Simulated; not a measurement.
All-electron atom: the uranium ion U28+ in [Kr] 4d10 4f14 5s2 5p2.

Calculated with a radial shooting solver on a logarithmic mesh with Libxc functionals: Dirac Kohn-Sham, PBE, spin-unpolarised, spherical densities, point nucleus; open shells are shared between the two j in proportion to 2j + 1.

Energy parts (eV):
total: -755095.48
kinetic: 928473.24
electron-nucleus: -1902090.44
Hartree: 230743.10
exchange-correlation: -12221.38

Orbitals (lengths in bohr, moments of r in powers of bohr; r(90%) holds 90 % of the orbital's charge):
[
 {"orbital": "1s1/2", "occ.": "2", "eigenvalue (eV)": "-116616.1", "<r^2>": "0.0002613", "<r>": "0.01364", "<1/r>": "123.1", "r(90%)": "0.0253"},
 {"orbital": "2s1/2", "occ.": "2", "eigenvalue (eV)": "-22402.53", "<r^2>": "0.003850", "<r>": "0.05647", "<1/r>": "31.10", "r(90%)": "0.0894"},
 {"orbital": "2p1/2", "occ.": "2", "eigenvalue (eV)": "-21626.18", "<r^2>": "0.002654", "<r>": "0.04574", "<1/r>": "30.97", "r(90%)": "0.0774"},
 {"orbital": "2p3/2", "occ.": "4", "eigenvalue (eV)": "-17793.70", "<r^2>": "0.003819", "<r>": "0.05597", "<1/r>": "22.79", "r(90%)": "0.0910"},
 {"orbital": "3s1/2", "occ.": "2", "eigenvalue (eV)": "-6210.481", "<r^2>": "0.02486", "<r>": "0.1469", "<1/r>": "11.32", "r(90%)": "0.217"},
 {"orbital": "3p1/2", "occ.": "2", "eigenvalue (eV)": "-5859.342", "<r^2>": "0.02234", "<r>": "0.1380", "<1/r>": "11.21", "r(90%)": "0.209"},
 {"orbital": "3p3/2", "occ.": "4", "eigenvalue (eV)": "-4973.811", "<r^2>": "0.02843", "<r>": "0.1564", "<1/r>": "9.046", "r(90%)": "0.234"},
 {"orbital": "3d3/2", "occ.": "4", "eigenvalue (eV)": "-4421.506", "<r^2>": "0.02131", "<r>": "0.1348", "<1/r>": "8.951", "r(90%)": "0.210"},
 {"orbital": "3d5/2", "occ.": "6", "eigenvalue (eV)": "-4241.559", "<r^2>": "0.02293", "<r>": "0.1402", "<1/r>": "8.514", "r(90%)": "0.216"},
 {"orbital": "4s1/2", "occ.": "2", "eigenvalue (eV)": "-2118.239", "<r^2>": "0.1140", "<r>": "0.3177", "<1/r>": "4.880", "r(90%)": "0.455"},
 {"orbital": "4p1/2", "occ.": "2", "eigenvalue (eV)": "-1959.803", "<r^2>": "0.1135", "<r>": "0.3158", "<1/r>": "4.768", "r(90%)": "0.457"},
 {"orbital": "4p3/2", "occ.": "4", "eigenvalue (eV)": "-1724.895", "<r^2>": "0.1397", "<r>": "0.3509", "<1/r>": "4.031", "r(90%)": "0.506"},
 {"orbital": "4d3/2", "occ.": "4", "eigenvalue (eV)": "-1473.299", "<r^2>": "0.1377", "<r>": "0.3460", "<1/r>": "3.861", "r(90%)": "0.511"},
 {"orbital": "4d5/2", "occ.": "6", "eigenvalue (eV)": "-1429.475", "<r^2>": "0.1456", "<r>": "0.3562", "<1/r>": "3.711", "r(90%)": "0.525"},
 {"orbital": "4f5/2", "occ.": "6", "eigenvalue (eV)": "-1099.166", "<r^2>": "0.1345", "<r>": "0.3405", "<1/r>": "3.468", "r(90%)": "0.523"},
 {"orbital": "4f7/2", "occ.": "8", "eigenvalue (eV)": "-1087.401", "<r^2>": "0.1381", "<r>": "0.3453", "<1/r>": "3.413", "r(90%)": "0.529"},
 {"orbital": "5s1/2", "occ.": "2", "eigenvalue (eV)": "-973.0384", "<r^2>": "0.4272", "<r>": "0.6192", "<1/r>": "2.356", "r(90%)": "0.864"},
 {"orbital": "5p1/2", "occ.": "0.666667", "eigenvalue (eV)": "-906.3319", "<r^2>": "0.4482", "<r>": "0.6332", "<1/r>": "2.273", "r(90%)": "0.888"},
 {"orbital": "5p3/2", "occ.": "1.33333", "eigenvalue (eV)": "-834.7584", "<r^2>": "0.5257", "<r>": "0.6862", "<1/r>": "2.023", "r(90%)": "0.960"}
]

The highest occupied level is 5p3/2 at -834.76 eV. Summed over all electrons, <r^2> = 6.664 bohr^2, which gives a Langevin (diamagnetic) susceptibility term of -5.28 x 10^-6 cm^3/mol.

Time and hardware: the run behind this took 0.14 s of wall time on one thread (processor not recorded).
